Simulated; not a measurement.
Reactions of C2H8OSSn (`C[O][SnH2][S]C`).

Computed with an electronic-structure code on PBE0-D4/def2-TZVP structures; ΔE is electronic, products minus reactants. CBS: MP2 limit from def2 TZ/QZ plus the TZ coupled-cluster correction, frozen cores. This one scheme is used for every species. def2 core potentials past Kr. For Mo, Se, Sn outer-core shells are correlated without core-valence functions, which leaves a few kJ/mol of doubt a bond. Scalar relativity is left out up to krypton. Each species was taken in one conformer, which may not be the lowest.

Q: Order these by ΔE at CCSD(T)/CBS, lowest first. (An estimate is asked.)
A. `C[O][SnH2][S]C` + `C[SeH]` → `C[O][SnH2][Se]C` + CH₃SH
B. `C[O][SnH2][S]C` + `COCOC` → `C[S][SnH3]` + `COC(OC)OC`
C. `C[O][SnH2][S]C` + `NBF` → `C[O][SnH3]` + `CSB(N)F`
D. `C[O][SnH2][S]C` + `O[SiH2]N[SiH3]` → `CN([SiH3])[SiH2]O` + `C[O][SnH2][SH]`
E. `C[O][SnH2][S]C` + `[O]=[Mo](=[O])([F])[Cl]` → `C[S][SnH2][Cl]` + `C[O][Mo](=[O])(=[O])[F]`
F. `C[O][SnH2][S]C` + NH₃ → `C[O][SnH2][NH2]` + CH₃SH
G. `C[O][SnH2][S]C` + `C[NH][SnH3]` → `C[NH][SnH2][O]C` + `C[S][SnH3]`

A: E (-0.64 eV), A (-0.25 eV), G (-0.08 eV), C (+0.14 eV), D (+0.30 eV), B (+0.49 eV), F (+0.64 eV).

Largest T1 diagnostic: 0.024, for `[O]=[Mo](=[O])([F])[Cl]`.

Wall times of runs on species here: PBE0-D4/def2-TZVP vibrational analysis (12 runs), 7.5 s to 5.9 min each. They ran on 2 to 4 threads of various AMD EPYC, Arm Neoverse and Intel Xeon processors (where recorded). Some shared hosts; development build.
